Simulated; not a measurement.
Reactions of C5HClF6O2Zn, SMILES `FC(F)(F)C1=CC(C(F)(F)F)=[O+][Zn-]([Cl])[O]1`.

Computed with an electronic-structure code on PBE0-D4/def2-TZVP structures; ΔE is electronic, products minus reactants. CCSD(T)/CBS adds triple-zeta CCSD(T) − MP2 to the extrapolated MP2 energy (def2 sets, frozen cores). This one scheme is used for every species. def2 core potentials past Kr. For Ga, In outer-core shells are correlated without core-valence functions, which leaves a few kJ/mol of doubt a bond. Scalar relativity is left out up to krypton. Each species was taken in one conformer, which may not be the lowest.

(1) Order these by ΔE at CCSD(T)/CBS, lowest first. (Estimate.)
A. `FC(F)(F)C1=CC(C(F)(F)F)=[O+][Zn-]([Cl])[O]1` + `C[N](C)[Al]([OH])[OH]` → `C[N](C)[Zn][Cl]` + `[OH][Al-]1([OH])[O]C(C(F)(F)F)=CC(C(F)(F)F)=[O+]1`
B. `FC(F)(F)C1=CC(C(F)(F)F)=[O+][Zn-]([Cl])[O]1` + `OB(O)F` → `[F][Zn][Cl]` + `O[B-]1(O)OC(C(F)(F)F)=CC(C(F)(F)F)=[O+]1`
C. `FC(F)(F)C1=CC(C(F)(F)F)=[O+][Zn-]([Cl])[O]1` + CH₄ → `[CH3][Zn-]1[O]C(C(F)(F)F)=CC(C(F)(F)F)=[O+]1` + HCl
D. `FC(F)(F)C1=CC(C(F)(F)F)=[O+][Zn-]([Cl])[O]1` + `[F][Ga]([F])[O][SiH3]` → `[SiH3][O][Zn][Cl]` + `FC(F)(F)C1=CC(C(F)(F)F)=[O+][Ga-]([F])([F])[O]1`
E. `FC(F)(F)C1=CC(C(F)(F)F)=[O+][Zn-]([Cl])[O]1` + `CB[SiH2]SC` → `[CH3][Zn-]1[O]C(C(F)(F)F)=CC(C(F)(F)F)=[O+]1` + `CS[SiH2]BCl`
F. `FC(F)(F)C1=CC(C(F)(F)F)=[O+][Zn-]([Cl])[O]1` + `CSB(C)O` → `C[S][Zn][Cl]` + `C[B-]1(O)OC(C(F)(F)F)=CC(C(F)(F)F)=[O+]1`
G. `FC(F)(F)C1=CC(C(F)(F)F)=[O+][Zn-]([Cl])[O]1` + `CC[O][In]([F])[F]` → `CC[O][Zn][Cl]` + `FC(F)(F)C1=CC(C(F)(F)F)=[O+][In-]([F])([F])[O]1`

Largest T1 diagnostic: 0.017, for `CC[O][In]([F])[F]`.

Answers

(1) A (-8.3 kcal/mol), D (-4.5 kcal/mol), G (-0.6 kcal/mol), F (+4.9 kcal/mol), E (+13.1 kcal/mol), B (+29.9 kcal/mol), C (+35.6 kcal/mol).

Wall times of runs on species here (2 to 21 atoms): PBE0-D4/def2-TZVP relaxation (21 runs), 0.65 s to 2.2 min each on 2 to 11 threads, plus one NVIDIA H100 GPU for 7 of the runs; PBE0-D4/def2-TZVP vibrational analysis (14 runs), 1.5 s to 4.3 min each on 2 to 11 threads, plus one NVIDIA H100 GPU for one of the runs. They ran on various AMD EPYC, Arm Neoverse and Intel Xeon processors (where recorded). Some hosts were shared with other jobs. The program was a development build.
